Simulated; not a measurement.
TiHMe3 (C₃H₁₀Ti), relaxed as a singlet with RKS PBE0-D4/def2-SVP, starting from the GFN2-xTB geometry. Force threshold 0.02 eV/Å.

Start:

```xyz
14

Ti    0.455   -0.429    0.300
H     1.550   -1.464    1.025
C    -0.127   -1.020   -1.616
H     0.770   -1.148   -2.249
H    -0.796   -0.306   -2.115
H    -0.645   -1.994   -1.561
C     1.163    1.520    0.063
H     1.413    1.944    1.051
H     0.447    2.195   -0.426
H     2.087    1.504   -0.544
C    -1.332   -0.220    1.357
H    -1.124    0.204    2.355
H    -1.794   -1.213    1.500
H    -2.067    0.428    0.859
```

| step | energy (eV) | largest force component (eV/Å) | SCF passes |
| --- | --- | --- | --- |
| 1 | -26372.9849 | 1.674 | 17 |
| 2 | -26373.0738 | 0.118 | 21 |
| 3 | -26373.0757 | 0.014 | 22 |
| 4 | -26373.0764 | 0.035 | 21 |
| 5 | -26373.0767 | 0.030 | 21 |
| 6 | -26373.0769 | 0.106 | 21 |
| 7 | -26373.0779 | 0.071 | 22 |
| 8 | -26373.0793 | 0.173 | 21 |
| 9 | -26373.0819 | 0.147 | 20 |
| 10 | -26373.0851 | 0.117 | 21 |
| 11 | -26373.0867 | 0.189 | 21 |
| 12 | -26373.0914 | 0.069 | 21 |
| 13 | -26373.0940 | 0.005 | 20 |
| 14 (rejected) | -26373.0824 | 0.333 | 20 |
| 15 | -26373.0962 | 0.029 | 21 |
| 16 (rejected) | -26373.0949 | 0.166 | 21 |
| 17 | -26373.0968 | 0.130 | 22 |
| 18 | -26373.0985 | 0.036 | 21 |
| 19 | -26373.0987 | 0.099 | 21 |
| 20 | -26373.0999 | 0.038 | 17 |
| 21 | -26373.1005 | 0.019 | 22 |
| 22 | -26373.1011 | 0.024 | 20 |
| 23 (rejected) | -26373.0984 | 0.182 | 21 |
| 24 (rejected) | -26373.0998 | 0.165 | 22 |
| 25 | -26373.1013 | 0.003 | 15 |

Force components are those of the run's own axes.

End:

```xyz
14

Ti    0.3143   -0.3074    0.1985
H     1.4495   -1.3686    0.9207
C    -0.1041   -0.9848   -1.6800
H     0.6570   -1.7662   -1.8715
H    -0.0127   -0.1958   -2.4452
H    -1.1081   -1.4392   -1.7323
C     1.1494    1.5545    0.1148
H     1.8624    1.6048    0.9593
H     0.4020    2.3585    0.2222
H     1.7015    1.6865   -0.8316
C    -1.3621   -0.2720    1.3608
H    -1.4073    0.6535    1.9601
H    -1.2480   -1.1374    2.0421
H    -2.2937   -0.3863    0.7821
```

By distances, no bond broke or formed. The bond that changes most is Ti1–C11, from 2.09 to 2.04 Å (atoms count from 1).

The force fell under the threshold at step 3, but the optimiser went on and released 0.026 eV more. No frequencies were taken in this run, so the end may be a saddle point.

It took 49 s on 4 threads of Arm Neoverse V1 on a shared host.
